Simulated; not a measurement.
Abstraction of H: C3H9N + Sn(SH)3 → C3H8N + SnH(SH)3

Species: C3H9N (trimethylamine) `CN(C)C`, singlet; Sn(SH)3, doublet; C3H8N `[CH2]N(C)C`, doublet; SnH(SH)3, singlet. A radical takes H: the energy is the difference in strength between the C–H bond broken and the Sn–H bond made.

Shapes, held fixed at every level: PBE0-D4/def2-TZVP. Flexible molecules stand in one conformer, not always the lowest. Programs: an electronic-structure code. Electronic energies: no zero-point or thermal term.

**Question.** Estimate ΔE of this reaction.

**Answer.** B2PLYP/def2-TZVPP gives ΔE = +113.4 kJ/mol; the levels span +86.2 to +121.4. The median of the levels is +113.3. No measured value is set beside it here. Open shells run unrestricted. For atoms past krypton def2 sets carry core potentials with scalar relativity. Outer-core shells of Sn are correlated, in sets that cover them unevenly. Core time is wall time times threads, on shared x86 and Arm servers, and rough.

| level | kind | ΔE (kJ/mol) | core time (sum over the molecules) |
| --- | --- | --- | --- |
| MP2/def2-TZVPP | perturbation theory | +113.3 | – |
| HF/def2-TZVPP | Hartree–Fock | +86.2 | – |
| PBE-D4/def2-TZVPP | GGA | +121.4 | 55 s |
| r2SCAN-D4/def2-TZVPP | meta-GGA | +112.0 | 1.7 min |
| B3LYP-D4/def2-TZVPP | global hybrid | +117.2 | 96 s |
| PBE0-D4/def2-TZVPP | global hybrid | +111.1 | 74 s |
| B2PLYP/def2-TZVPP | double hybrid | +113.4 | 1.8 min |

Cost: 27 timed runs behind this (inputs of 7 to 13 atoms) took 2.5 s to 2.6 min of wall time each (median 6 s), on 2 to 4 threads of various AMD EPYC, Arm Neoverse and Intel Xeon processors (where recorded), plus one NVIDIA H100 GPU for one of the runs. Some hosts and some GPUs were shared with other jobs. The program was a development build.
